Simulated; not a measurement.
U V, configuration [Rn] 5f2. All-electron calculation, scalar-relativistic Kohn-Sham, r2SCAN, spin-unpolarised, spherical densities, finite nucleus; meta-GGA in the generalised Kohn-Sham scheme; Fermi nuclear charge, rms radius 5.8571 fm. Program: a radial shooting solver on a logarithmic mesh with Libxc functionals.

Normalised radial functions P(r) = r R(r), r in bohr:

r	5d	6p	5f
0.00202	0.0002	0.0069	0.0000
0.002352	0.0002	0.0088	0.0000
0.002716	0.0004	0.0110	0.0000
0.003137	0.0005	0.0138	0.0000
0.003651	0.0008	0.0174	0.0000
0.004217	0.0012	0.0217	0.0000
0.00487	0.0017	0.0270	0.0000
0.005624	0.0025	0.0333	0.0000
0.006548	0.0036	0.0415	0.0000
0.007562	0.0053	0.0508	0.0000
0.008733	0.0076	0.0617	0.0001
0.01009	0.0110	0.0743	0.0001
0.01174	0.0161	0.0895	0.0002
0.01356	0.0229	0.1052	0.0004
0.01566	0.0323	0.1218	0.0006
0.01809	0.0453	0.1384	0.0010
0.02105	0.0640	0.1544	0.0017
0.02432	0.0877	0.1660	0.0028
0.02808	0.1184	0.1716	0.0046
0.03269	0.1595	0.1677	0.0075
0.03776	0.2072	0.1515	0.0119
0.0436	0.2629	0.1205	0.0186
0.05036	0.3242	0.0733	0.0285
0.05862	0.3896	0.0071	0.0440
0.0677	0.4439	-0.0661	0.0649
0.07819	0.4793	-0.1403	0.0936
0.0903	0.4821	-0.2018	0.1315
0.1051	0.4336	-0.2354	0.1821
0.1214	0.3274	-0.2218	0.2393
0.1402	0.1596	-0.1556	0.3026
0.1632	-0.0716	-0.0337	0.3693
0.1885	-0.3123	0.1097	0.4232
0.2177	-0.5289	0.2436	0.4562
0.2514	-0.6683	0.3246	0.4557
0.2927	-0.6783	0.3127	0.4058
0.338	-0.5302	0.1954	0.3047
0.3904	-0.2370	-0.0044	0.1521
0.4508	0.1560	-0.2335	-0.0428
0.5249	0.5988	-0.4283	-0.2753
0.6061	0.9566	-0.4972	-0.4954
0.7	1.1837	-0.4154	-0.6883
0.8085	1.2464	-0.1900	-0.8316
0.9412	1.1468	0.1463	-0.9144
1.087	0.9439	0.4779	-0.9257
1.255	0.6983	0.7447	-0.8790
1.461	0.4534	0.8973	-0.7813
1.688	0.2691	0.9038	-0.6589
1.949	0.1418	0.7964	-0.5229
2.251	0.0655	0.6193	-0.3881
2.621	0.0247	0.4138	-0.2609
3.026	0.0081	0.2457	-0.1641
3.495	0.0022	0.1258	-0.0936
4.036	0.0004	0.0547	-0.0476
4.699	0.0001	0.0186	-0.0201
5.427	0.0000	0.0054	-0.0076

5d: eigenvalue -139.01 eV, 2 radial nodes at r = 0.156, 0.427 bohr, <r> = 0.880 bohr, 90 % of the charge inside 1.28 bohr. 6p: eigenvalue -58.763 eV, 4 radial nodes at r = 0.0595, 0.169, 0.389, 0.884 bohr, <r> = 1.73 bohr, 90 % of the charge inside 2.45 bohr. 5f: eigenvalue -39.231 eV, 1 radial node at r = 0.438 bohr, <r> = 1.32 bohr, 90 % of the charge inside 2.07 bohr.

Cost: the run behind this needed 0.11 s on one thread (processor not recorded).
